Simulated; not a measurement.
Species: Si2H3, charge 0, doublet. Si2H3 (SMILES [SiH2]=[SiH], doublet).
B3LYP-D3(BJ)/def2-TZVP minimum from the program:
```xyz
5

Si    -1.2264     0.1449    -0.1145
Si     1.0462    -0.0389     0.0964
H     -1.3325    -1.3477     0.1685
H      1.8899    -1.2636     0.0402
H      1.9663     1.1277     0.0447
```
Charge 0, spin multiplicity 2.

Atomisation energy term by term, kcal/mol (programs: the program). Open shells are spin-unrestricted; no spin-orbit coupling. Correlated methods leave the cores frozen. Rows without X2C or -DK are non-relativistic. CBS(X,Y): correlation extrapolated as X^-3, Hartree-Fock from the larger set. A bracket is a step between two methods taken in the basis named. '+ core + X2C': CCSD(T) terms for core correlation (cc-pwCVTZ, 1s frozen past Ne) and scalar relativity (cc-pVTZ-DK). Where a partner has so few electrons that a lower coupled-cluster level is exact, that level stands in. The UHF reference of H3Si2 ([SiH]=[SiH2], doublet) is spin-contaminated (<S^2> up to 0.19 over the pure value in the sets run).

```json
[
 {"term": "Hartree-Fock", "basis": "cc-pV(Q+d)Z", "kcal/mol": "210.61"},
 {"term": "CCSD correlation", "basis": "CBS(cc-pV(T+d)Z,cc-pV(Q+d)Z)", "kcal/mol": "72.76"},
 {"term": "(T)", "basis": "CBS(cc-pV(T+d)Z,cc-pV(Q+d)Z)", "kcal/mol": "4.09"},
 {"term": "CCSDT(Q) - CCSD(T)", "basis": "cc-pV(T+d)Z", "kcal/mol": "0.61"},
 {"term": "core correlation", "basis": "cc-pwCVTZ", "kcal/mol": "-0.09"},
 {"term": "scalar relativity", "basis": "X2C, cc-pVTZ-DK", "kcal/mol": "-0.69"},
 {"term": "minus zero-point energy", "basis": "B3LYP-D3(BJ)/def2-TZVP, harmonic", "kcal/mol": "-13.52"},
 {"term": "sum: D0", "basis": "", "kcal/mol": "273.8"}
]
```

The step beyond CCSD(T) by other levels: CCSDT(Q) in cc-pV(D+d)Z 0.76 kcal/mol.
